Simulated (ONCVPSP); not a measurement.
holmium (Ho): ONCV pseudisation with LDA (Perdew-Wang 92), scalar-relativistic reference atom.

The input file (ONCVPSP 4.0.1):

```
# ATOM AND REFERENCE CONFIGURATION
# atsym  z   nc   nv     iexc    psfile
  Ho 67.00    8    5  -001012      upf
#
#   n    l    f
    1    0    2.00
    2    0    2.00
    2    1    6.00
    3    0    2.00
    3    1    6.00
    3    2   10.00
    4    0    2.00
    4    1    6.00
    4    2   10.00
    4    3   11.00
    5    0    2.00
    5    1    6.00
    6    0    2.00
#
# PSEUDOPOTENTIAL AND OPTIMIZATION
# lmax
    3
#
#   l,   rc,      ep,       ncon, nbas, qcut
    0    2.20    0.00    4    7    5.80
    1    2.15    0.00    5    9    5.30
    2    0.95    0.00    5    9   16.30
    3    0.95    0.00    3    8   14.90
#
# LOCAL POTENTIAL
# lloc, lpopt,  rc(5),   dvloc0
    2    5    0.95    0.00
#
# VANDERBILT-KLEINMAN-BYLANDER PROJECTORs
# l, nproj, debl
    0    2    1.20
    1    2    3.10
    2    0    3.20
    3    2    1.30
#
# MODEL CORE CHARGE
# icmod, fcfact, rcfact
    3    2.00    1.45
#
# LOG DERIVATIVE ANALYSIS
# epsh1, epsh2, depsh
   -7.00    5.00    0.04
#
# OUTPUT GRID
# rlmax, drl
    6.00    0.01
#
# TEST CONFIGURATIONS
# ncnf
    4
# nvcnf
#   n    l    f
    5
    4    2   10.00
    4    3   11.00
    5    0    2.00
    5    1    6.00
    6    0    1.00
#
    5
    4    2   10.00
    4    3   11.00
    5    0    2.00
    5    1    6.00
    6    0    0.00
#
    5
    4    2   10.00
    4    3   10.00
    5    0    2.00
    5    1    6.00
    6    0    0.00
#
    6
    4    2   10.00
    4    3   11.00
    5    0    2.00
    5    1    6.00
    6    0    1.50
    5    2    0.50
#
```

Command:

```bash
oncvpsp.x < Ho.dat > Ho.out
```

Output (shortened: citation, most of the input echo, consistency checks and plot data are left out):

```
ONCVPSP  (Optimized Norm-Conservinng Vanderbilt PSeudopotential)
scalar-relativistic version 4.0.1

#   n    l    f        energy (Ha)
    1    0    2.00    -2.0377653E+03
    2    0    2.00    -3.4088858E+02
    2    1    6.00    -3.0211479E+02
    3    0    2.00    -7.6115265E+01
    3    1    6.00    -6.4267982E+01
    3    2   10.00    -4.9208412E+01
    4    0    2.00    -1.5012946E+01
    4    1    6.00    -1.1112164E+01
    4    2   10.00    -5.8434732E+00
    4    3   11.00    -1.2351623E-01
    5    0    2.00    -1.8570614E+00
    5    1    6.00    -9.5563991E-01
    6    0    2.00    -1.4481748E-01

Reference configufation results
  iterations    36
  all-electron total energy (Ha)   -1.26082707D+04

Begin loop to  construct optimized pseudo wave functions
and semi-local pseudopoentials for all angular momenta

Calculating optimized projector #   1

 for l=   0

    Fraction of norm inside rc  0.968307
    Optimizing pswf for qcut=   5.80 a_B^-1,  ecut=  16.83 Ha
    Residual kinetic energy error=  8.41D-07 Ha

    Energy error per electron        Cutoff
         Ha          eV             Ha
         0.01000     0.27211        6.85
         0.00100     0.02721       10.68
         0.00010     0.00272       13.04
         0.00001     0.00027       14.96

Calculating optimized projector #   2

 for l=   0

    Fraction of norm inside rc  0.068991
    Optimizing pswf for qcut=   5.80 a_B^-1,  ecut=  16.83 Ha
    Residual kinetic energy error=  1.94D-06 Ha

    Energy error per electron        Cutoff
         Ha          eV             Ha
         0.01000     0.27211        2.87
         0.00100     0.02721        9.73
         0.00010     0.00272       12.88
         0.00001     0.00027       15.31

   Wellstate for l =  1  n =  7
     eigenvalue =   2.1444
     asymptotic potential =   2.6444
     half-point radius =  3.5011

Calculating optimized projector #   1

 for l=   1

    Fraction of norm inside rc  0.875380
    Optimizing pswf for qcut=   5.30 a_B^-1,  ecut=  14.05 Ha
    Residual kinetic energy error=  7.39D-05 Ha

    Energy error per electron        Cutoff
         Ha          eV             Ha
         0.01000     0.27211        5.71
         0.00100     0.02721        7.39
         0.00010     0.00272       13.38
         0.00001     0.00027       50.88

Calculating optimized projector #   2

 for l=   1

    Fraction of norm inside rc  0.191328
    Optimizing pswf for qcut=   5.30 a_B^-1,  ecut=  14.05 Ha
    Residual kinetic energy error=  5.26D-04 Ha

    Energy error per electron        Cutoff
         Ha          eV             Ha
         0.01000     0.27211        6.50
         0.00100     0.02721       11.04
         0.00010     0.00272       38.26
         0.00001     0.00027       67.60

Calculating optimized projector #   1

 for l=   2

    Fraction of norm inside rc  0.926275
    Optimizing pswf for qcut=  16.31 a_B^-1,  ecut= 132.95 Ha
    Residual kinetic energy error=  1.61D-05 Ha

    Energy error per electron        Cutoff
         Ha          eV             Ha
         0.01000     0.27211       94.16
         0.00100     0.02721      110.23
         0.00010     0.00272      122.89
         0.00001     0.00027      150.69

   Wellstate for l =  3  n =  5
     eigenvalue =   1.1765
     asymptotic potential =   1.6765
     half-point radius =  3.2781

Calculating optimized projector #   1

 for l=   3

    Fraction of norm inside rc  0.692441
    Optimizing pswf for qcut=  14.90 a_B^-1,  ecut= 110.95 Ha
    Residual kinetic energy error=  7.77D-04 Ha

    Energy error per electron        Cutoff
         Ha          eV             Ha
         0.01000     0.27211       95.72
         0.00100     0.02721      109.26
         0.00010     0.00272      409.91

Calculating optimized projector #   2

 for l=   3

    Fraction of norm inside rc  0.059810
    Optimizing pswf for qcut=  14.90 a_B^-1,  ecut= 110.95 Ha
    Residual kinetic energy error=  1.43D-04 Ha

    Energy error per electron        Cutoff
         Ha          eV             Ha
         0.01000     0.27211       85.18
         0.00100     0.02721      100.24
         0.00010     0.00272      114.83
         0.00001     0.00027      250.90

Construct Vanderbilt / Kleinmman-Bylander projectors

B matrix Hermiticity error, ll=   0
   1   2    1.4437E-04

  Orthonormal projector coefficients  2.3485E+01  1.1905E+00

B matrix Hermiticity error, ll=   1
   1   2   -3.5906E-04

  Orthonormal projector coefficients  1.7582E+01  1.1543E+00

B matrix Hermiticity error, ll=   3
   1   2    2.9574E-04

  Orthonormal projector coefficients -1.5845E+01 -6.5508E+00

Model core correction analysis
  based on d2Exc/dn_idn_j

d2excae - all-electron derivatives

   -3.038836D-02   -2.138105D-02   -6.820041D-03   -4.268009D-03
   -4.824930D-04
   -2.138110D-02   -1.873563D-02   -1.185974D-02   -9.108399D-03
   -1.338183D-03
   -6.820003D-03   -1.185958D-02   -2.340069D-02   -2.067300D-02
   -1.675956D-03
   -4.267998D-03   -9.108253D-03   -2.067297D-02   -2.111730D-02
   -3.307903D-03
   -4.824946D-04   -1.337942D-03   -1.675887D-03   -3.307426D-03
   -2.486685D-02

d2excps - pseudofunction derivatives with no core correction

   -4.445932D-02   -3.027146D-02   -1.260145D-02   -5.764043D-03
   -8.830306D-04
   -3.027163D-02   -2.551243D-02   -1.547784D-02   -1.075611D-02
   -1.566227D-03
   -1.260152D-02   -1.547776D-02   -2.051025D-02   -1.903627D-02
   -1.563208D-03
   -5.764055D-03   -1.075599D-02   -1.903616D-02   -2.074476D-02
   -3.238227D-03
   -8.830400D-04   -1.565989D-03   -1.563134D-03   -3.237749D-03
   -2.486451D-02

rms 2nd derivative error    4.557403E-03

rmatch, rhocmatch    0.4040  147.6309

Teter function model core charge with specified parameters

d2excps - pseudofunction derivatives with core correction

   -3.853599D-02   -2.776251D-02   -1.156088D-02   -5.577798D-03
   -8.018134D-04
   -2.776259D-02   -2.421295D-02   -1.507476D-02   -1.065837D-02
   -1.534692D-03
   -1.156090D-02   -1.507468D-02   -2.020180D-02   -1.899951D-02
   -1.539434D-03
   -5.577801D-03   -1.065824D-02   -1.899939D-02   -2.073558D-02
   -3.235392D-03
   -8.018190D-04   -1.534454D-03   -1.539358D-03   -3.234913D-03
   -2.486267D-02

rms 2nd derivative error    3.274148E-03

Pseudoatom total energy -500.676486

Diagnostic tests using Vanderbilt-Kleinman-Bylander pseudopotentials
  1 or more projectors used as specified by nproj input data

   l    rcore       rmatch      e in        delta e   norm test  slope test

   0   2.2092385   2.2763157  -1.8570614   0.0000012   1.0001525   1.0001427
   0   2.2092385   2.2763157  -0.1448175   0.0000011   1.0000211   1.0000170

   1   2.1570026   2.2224939  -0.9556399   0.0000001   1.0001251   1.0001307
   1   2.1570026   2.2224939   2.1443601   0.0000379   1.0001611   1.0001611

   2   0.9504457   0.9793033  -5.8434732  -0.0000338   0.9999778   1.0000239

   3   0.9504457   0.9793033  -0.1235162  -0.0004886   1.0002031   0.9996493
   3   0.9504457   0.9793033   1.1764838  -0.0001810   1.0005211   1.0005211

 Testing for bound ghosts
   n   l    E NL Schr. Eq   E Basis Diag.   E Cutoff

       0                      -15.323984     39.10  WARNING - GHOST(-)
   1   0       -1.857060       -1.856668     39.10
   2   0       -0.144816       -0.117949     39.10

       1                       -2.979450     85.17  WARNING - GHOST(-)
   2   1       -0.955640       -0.955573     85.17

   4   3       -0.124005       -0.108383    430.08

 Testing for highly-localized positive-energy ghosts
       l    <radius>/rc     E Basis Diag.   E Cutoff

Test configuration 0

   n   l     f        eae           eps        diff
   1   0  2.0000-2037.76526043
   2   0  2.0000 -340.88858056
   2   1  6.0000 -302.11479225
   3   0  2.0000  -76.11526469
   3   1  6.0000  -64.26798218
   3   2 10.0000  -49.20841192
   4   0  2.0000  -15.01294586
   4   1  6.0000  -11.11216368
   4   2 10.0000   -5.84347317   -5.84350696   -3.38D-05
   4   3 11.0000   -0.12351623   -0.12400487   -4.89D-04
   5   0  2.0000   -1.85706143   -1.85706021    1.23D-06
   5   1  6.0000   -0.95563991   -0.95563985    5.64D-08
   6   0  2.0000   -0.14481748   -0.14481640    1.08D-06

    Total energies and differences
      AE_ref= -1.26082707D+04  AE_tst= -1.26082707D+04  dif=  0.00D+00
      PS_ref= -5.00676486D+02  PS_tst= -5.00676486D+02  dif=  2.56D-12
      PSP excitation error= -2.56D-12

Test configuration 1

   n   l     f        eae           eps        diff
   1   0  2.0000-2038.00829892
   2   0  2.0000 -341.13057042
   2   1  6.0000 -302.35691782
   3   0  2.0000  -76.35589093
   3   1  6.0000  -64.50863609
   3   2 10.0000  -49.44919471
   4   0  2.0000  -15.25415968
   4   1  6.0000  -11.35358723
   4   2 10.0000   -6.08519938   -6.08576431   -5.65D-04
   4   3 11.0000   -0.36571770   -0.36663880   -9.21D-04
   5   0  2.0000   -2.10185733   -2.10144633    4.11D-04
   5   1  6.0000   -1.19960547   -1.19943602    1.69D-04
   6   0  1.0000   -0.33890062   -0.33885595    4.47D-05

    Total energies and differences
      AE_ref= -1.26082707D+04  AE_tst= -1.26080304D+04  dif=  2.40D-01
      PS_ref= -5.00676486D+02  PS_tst= -5.00436683D+02  dif=  2.40D-01
      PSP excitation error=  5.60D-04

Test configuration 2

   n   l     f        eae           eps        diff
   1   0  2.0000-2038.29116349
   2   0  2.0000 -341.41148202
   2   1  6.0000 -302.63803572
   3   0  2.0000  -76.63455225
   3   1  6.0000  -64.78733879
   3   2 10.0000  -49.72810476
   4   0  2.0000  -15.53372133
   4   1  6.0000  -11.63347118
   4   2 10.0000   -6.36553896   -6.36715672   -1.62D-03
   4   3 11.0000   -0.64649178   -0.64821963   -1.73D-03
   5   0  2.0000   -2.38627640   -2.38528886    9.88D-04
   5   1  6.0000   -1.48183516   -1.48140254    4.33D-04

    Total energies and differences
      AE_ref= -1.26082707D+04  AE_tst= -1.26075887D+04  dif=  6.82D-01
      PS_ref= -5.00676486D+02  PS_tst= -4.99995031D+02  dif=  6.81D-01
      PSP excitation error=  5.92D-04

Test configuration 3

psatom: WARNING lschvkbb convergence error n,l,iter=   4   3   3
ea(ii),et,emin,emax -1.240049E-01 -1.364054E-01 -1.364054E-01 -1.364054E-01
run_config: WARNING for fully non-local PS atom, stg. 1
 WARNING no output for configuration 4

Test configuration 4

   n   l     f        eae           eps        diff
   1   0  2.0000-2037.75199895
   2   0  2.0000 -340.87432734
   2   1  6.0000 -302.10055867
   3   0  2.0000  -76.10154383
   3   1  6.0000  -64.25425311
   3   2 10.0000  -49.19455506
   4   0  2.0000  -14.99885492
   4   1  6.0000  -11.09794591
   4   2 10.0000   -5.82900996   -5.83061836   -1.61D-03
   4   3 11.0000   -0.10866495   -0.11055908   -1.89D-03
   5   0  2.0000   -1.84064478   -1.84226290   -1.62D-03
   5   1  6.0000   -0.94030758   -0.94150323   -1.20D-03
   6   0  1.5000   -0.14096221   -0.14147426   -5.12D-04
   5   2  0.5000   -0.03793496   -0.03678083    1.15D-03

    Total energies and differences
      AE_ref= -1.26082707D+04  AE_tst= -1.26082201D+04  dif=  5.06D-02
      PS_ref= -5.00676486D+02  PS_tst= -5.00624670D+02  dif=  5.18D-02
      PSP excitation error= -1.23D-03
```

Note: ghosts flagged at negative energy: s at -417.0 eV, p at -81.1 eV; no localised positive-energy state flagged. A true bound ghost makes a file unfit for plane-wave use.

The run took about 6.6 s on one core of a shared server CPU.
